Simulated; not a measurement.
(KMe)2 ring (C₂H₆K₂). Total charge 0; singlet. Geometry B3LYP-D4/def2-SVP, basis def2-TZVP.

```xyz
10

K    -0.8202   -0.6280   -1.3749
C     1.8663   -1.0596   -0.6799
K     0.8223    0.6348    1.3700
C    -1.8661    1.0604    0.6794
H     2.0852   -0.7375   -1.7282
H     1.6241   -2.1466   -0.7804
H     2.8805   -1.0822   -0.2207
H    -1.6227    2.1451    0.8012
H    -2.0927    0.7198    1.7200
H    -2.8768    1.0937    0.2134
```

| run | HOMO (eV) | LUMO (eV) |
| --- | --- | --- |
| A | -4.19 | -0.60 |
| B | -4.00 | -0.84 |
| C | -3.65 | -0.39 |
| D | -3.21 | -0.50 |
| E | -5.23 | -0.33 |

B3LYP takes the VWN-RPA correlation.

Problem. The runs used B3LYP, BHLYP, PBE0, r2SCAN, r2SCANh. Estimate which is which.

Solution. A PBE0 (25 % exact exchange); B B3LYP (20 % exact exchange); C r2SCANh (10 % exact exchange); D r2SCAN (0 % exact exchange); E BHLYP (50 % exact exchange). Exact exchange lowers occupied and raises empty levels; among semilocal functionals meta-GGAs tend to open the gap a little, and such runs are hard to tell apart. The gap grows from 2.72 eV (r2SCAN) to 4.91 eV (BHLYP).

Timing: 5 timed runs behind this (inputs of 10 atoms) took 4.7 to 8 s of wall time each (median 6 s), on 2 threads of Arm Neoverse V1. Of these: B3LYP-D4/def2-TZVP single point, 4.9 s. Launch command: `dft run in.yaml --threads 2 --pin off --events-out ev --progress --plain --max-ram 4352MiB`. The hosts were shared with other jobs. The program was a development build.
